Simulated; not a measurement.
Kinetic energies: the exact non-interacting value of the Kohn-Sham orbitals and orbital-free approximations, in hartree. Species: Mo [Kr] 4d5 5s1; Cd2+ [Kr] 4d10. Method: non-relativistic Kohn-Sham, LDA (Slater exchange, Perdew-Wang correlation), spin-polarised, spherical densities, point nucleus; computed with a radial shooting solver on a logarithmic mesh with Libxc functionals. Every spin shell is full or empty, so the densities are truly spherical. Functionals are evaluated on that one density, not self-consistently.

functional	Mo	Cd2+
exact	3970.41	5458.19
Thomas-Fermi	3749.0	5165.9
von Weizsacker	1746.5	2296.7
TF + vW	5495.6	7462.6
TF + vW/9	3943.1	5421.1
TF + vW/5	4098.4	5625.2
LC94	3973.1	5461.9
LKT	4784.4	6520.7
DePristo-Kress	3967.7	5453.3
Ernzerhof	3955.4	5436.7

Time and hardware: two timed runs behind this took 0.18 s of wall time each, on one thread (processor not recorded).
